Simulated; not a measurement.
Results of a calculation; reference values are marked as such.
Ionisation ladder of praseodymium, from Pr XXXV to Pr XLVII. Each ion is in the ground configuration listed by NIST, and IE = E(next ion) - E(this ion). Code: a radial shooting solver on a logarithmic mesh with Libxc functionals. Model: scalar-relativistic Kohn-Sham, SCAN, spin-polarised, spherical densities, finite nucleus; open shells are filled with parallel spins first (spin-orbit coupling, left out, can overturn this in heavy ions); meta-GGA in the generalised Kohn-Sham scheme; Fermi nuclear charge, rms radius 4.8919 fm.

species,configuration,E (hartree),"IE, Delta-SCF (eV)",-e(HOMO) (eV),HOMO,"IE, NIST (eV)",kind,error (eV)
Pr XXXV,[Ar] 3d7,-8487.1840,2305.1,2259.9,3d down,2304,theory,+1.1
Pr XXXVI,[Ar] 3d6,-8402.4744,2397.5,2352.0,3d down,2400,theory,-2.5
Pr XXXVII,[Ar] 3d5,-8314.3683,2527.8,2479.8,3d up,2501,theory,+26.8
Pr XXXVIII,[Ar] 3d4,-8221.4726,2626.2,2577.8,3d up,2628,theory,-1.8
Pr XXXIX,[Ar] 3d3,-8124.9613,2725.4,2676.6,3d up,2729,theory,-3.6
Pr XL,[Ar] 3d2,-8024.8058,2825.0,2776.0,3d up,2838,theory,-13.0
Pr XLI,[Ar] 3d1,-7920.9877,2925.2,2876.0,3d up,2941,theory,-15.8
Pr XLII,[Ar],-7813.4892,3271.7,3229.0,3p,3227,theory,+44.7
Pr XLIII,[Ne] 3s2 3p5,-7693.2559,3359.7,3317.3,3p down,3319,theory,+40.7
Pr XLIV,[Ne] 3s2 3p4,-7569.7904,3445.3,3404.3,3p down,3419,theory,+26.3
Pr XLV,[Ne] 3s2 3p3,-7443.1784,3569.6,3525.3,3p up,3512,theory,+57.6
Pr XLVI,[Ne] 3s2 3p2,-7311.9992,3660.1,3616.3,3p up,3729,theory,-68.9
Pr XLVII,[Ne] 3s2 3p1,-7177.4928,3748.5,3705.9,3p up,3832,theory,-83.5

Reference values: NIST Atomic Spectra Database (exp. = measured, semi-emp. = semi-empirical, theory = theoretical value adopted there). The ionisation energy per charge of the ion left behind rises most, in proportion, at Pr XLII ([Ar]), from 71.346 to 77.898 eV. Open shells are spherical and high-spin; term and fine-structure splittings are not resolved. Spin-orbit splitting is averaged out at the scalar-relativistic level.

Timing: 14 timed runs behind this took 0.09 to 2.8 s of wall time each (median 0.11 s), on one thread (processor not recorded).
